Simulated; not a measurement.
Lr LXII, 42 electrons, occupied as [Kr] 4d6.

Calculated with a radial shooting solver on a logarithmic mesh with Libxc functionals: scalar-relativistic Kohn-Sham, exchange-only LDA, spin-polarised, spherical densities, point nucleus; open shells are filled with parallel spins first (spin-orbit coupling, left out, can overturn this in heavy ions).

Energy parts (eV):
| part | energy |
|---|---|
| total | -939857.53 |
| kinetic | 1196951.99 |
| electron-nucleus | -2296656.83 |
| Hartree | 171043.48 |
| exchange | -11196.18 |

Orbitals (lengths in bohr, moments of r in powers of bohr):
orbital  occ.  eigenvalue (eV)       <r^4>
1s up       1        -157743.5   1.034e-07
1s down     1        -157743.2   1.034e-07
2s up       1        -33680.37  0.00001329
2s down     1        -33673.62  0.00001329
2p up       3        -27323.21  0.00001399
2p down     3        -27316.99  0.00001399
3s up       1        -11291.34   0.0004505
3s down     1        -11286.57   0.0004499
3p up       3        -9557.632   0.0005871
3p down     3        -9552.453   0.0005858
3d up       5        -8363.120   0.0004504
3d down     5        -8356.558   0.0004495
4s up       1        -5192.139    0.006725
4s down     1        -5176.344    0.006730
4p up       3        -4567.556    0.009048
4p down     3        -4552.012    0.009068
4d up       5        -4094.456    0.009396
4d down     1        -4078.793    0.009425

The highest occupied level is 4d down at -4078.8 eV. The density falls to 0.001 e/bohr^3 at r = 0.75 bohr. For comparison, the ionisation energy in NIST's Atomic Spectra Database is 4082 eV (theoretical). In exact Kohn-Sham theory the highest level is minus the ionisation energy, but local and semilocal functionals leave it too shallow, through self-interaction and a potential that decays too fast; potentials with the right tail come closer.

Time and hardware: the calculation behind this took 0.22 s on one thread (processor not recorded).
